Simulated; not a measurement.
System: C$_{4}$H$_{9}$O, charge 0, multiplicity 2. SMILES: O(C(C)C)[CH2]
Coordinates optimised at B3LYP-D3(BJ)/def2-TZVP:
```xyz
14

C     -0.0533     1.5629     0.2198
C     -0.4098     0.0848     0.2593
C     -1.7178    -0.2287    -0.4400
O      0.6073    -0.6907    -0.3997
C      1.7538    -0.8813     0.2902
H      0.9124     1.7403     0.6935
H     -0.8098     2.1496     0.7440
H      0.0008     1.9095    -0.8139
H     -0.4591    -0.2531     1.3023
H     -1.6641     0.0657    -1.4896
H     -1.9352    -1.2957    -0.3915
H     -2.5378     0.3162     0.0299
H      2.4804    -1.4899    -0.2260
H      1.7165    -0.8427     1.3739
```
Charge 0, spin multiplicity 2.

Wanted: atomisation energy, in kcal/mol. Set-up: UHF or UKS for open shells; no dispersion term unless named; frozen cores in correlated levels; no spin-orbit coupling; atomisation electronic, to ground-state atoms; 6-311+G** with 5d; non-relativistic. Basis-set limits of correlation are two-point, X^-3; Hartree-Fock from the larger set. Ab initio and DFT rows: single points at B3LYP-D3(BJ) geometries.

```csv
species,coefficient,"E at B3LYP/6-311+G**, Eh","E at PBE/def2-TZVPD, Eh"
[CH2]OC(C)C,-1,-233.07315,-232.78337
C atom,+4,-37.85727,-37.79605
H atom,+9,-0.50216,-0.49962
O atom,+1,-75.08988,-75.01069
```

Coupled cluster is a level with limits of its own, used here on species with T1 under 0.025 (0.045 for open shells) and stable references: CCSD(T)/CBS(cc-pVTZ,cc-pVQZ). Value to compare with, CCSD(T)/CBS(cc-pVTZ,cc-pVQZ): 1288.1 kcal/mol. 1 Eh = 627.5095 kcal/mol.

**Question.** Compute it at each level from the table, and compare with CCSD(T)/CBS(cc-pVTZ,cc-pVQZ).

**Answer.** 
- B3LYP/6-311+G**: the sum of coefficient times E is 2.03475 Eh, or 1276.82 kcal/mol. Result: 1276.8 kcal/mol. Its difference against CCSD(T)/CBS(cc-pVTZ,cc-pVQZ) is -11.3 kcal/mol.
- PBE/def2-TZVPD: the sum of coefficient times E is 2.09190 Eh, or 1312.69 kcal/mol. Result: 1312.7 kcal/mol. Its difference against CCSD(T)/CBS(cc-pVTZ,cc-pVQZ) is 24.6 kcal/mol.
